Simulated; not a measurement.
Consider the ligand exchange at a Ge–C bond: `CC#[C][GeH2][NH2]` + `N[SiH2]N` → `N[SiH2][NH][GeH2][NH2]` + `C#CC`.

Program: an electronic-structure code. Geometries: PBE0-D4/def2-TZVP. ΔE: electronic, gas phase. CBS: MP2 limit from def2 TZ/QZ plus the TZ coupled-cluster correction, frozen cores. This one scheme is used for every species. DFT in def2-TZVPP. B3LYP here is the variant with VWN-RPA as its local correlation; programs differ in this. For Ge outer-core shells are correlated without core-valence functions, which leaves a few kJ/mol of doubt a bond. Scalar relativity is left out up to krypton. One conformer a species, not always the lowest.

| level | ΔE (kJ/mol) |
| --- | --- |
| r2SCAN-D4 | 1.3 |
| ωB97X-V | -1.8 |
| B3LYP | 3.5 |
| CCSD(T)/def2-TZVPP | -0.6 |

(1) What does CCSD(T)/CBS give? (Best estimate.)

Largest T1 diagnostic among the species: 0.011.

Answers

(1) The program gave: -2.7 kJ/mol. The listed levels differ from it by 4.0, 0.9, 6.2, 2.1 kJ/mol.

The D4 term adds −5.7 kJ/mol with B3LYP and −3.3 kJ/mol with PBE0; it sums over pairs of atoms, weighted by their polarisabilities, and B3LYP, whose exchange is more repulsive, gets the larger term.

CCSD(T)/CBS has its own doubt, a few kJ/mol and more with outer-core shells, so smaller differences from it don't rank the levels.

Wall times of runs on species here (7 to 14 atoms): PBE0-D4/def2-TZVPP single point (4 runs), 0.75 to 4.4 s each on 2 to 4 threads, plus one NVIDIA H100 GPU for one of the runs; PBE0-D4/def2-TZVP vibrational analysis (2 runs), 21 to 53 s each on 2 to 4 threads. They ran on various AMD EPYC, Arm Neoverse and Intel Xeon processors. The hosts and some GPUs were shared with other jobs. The program was a development build.
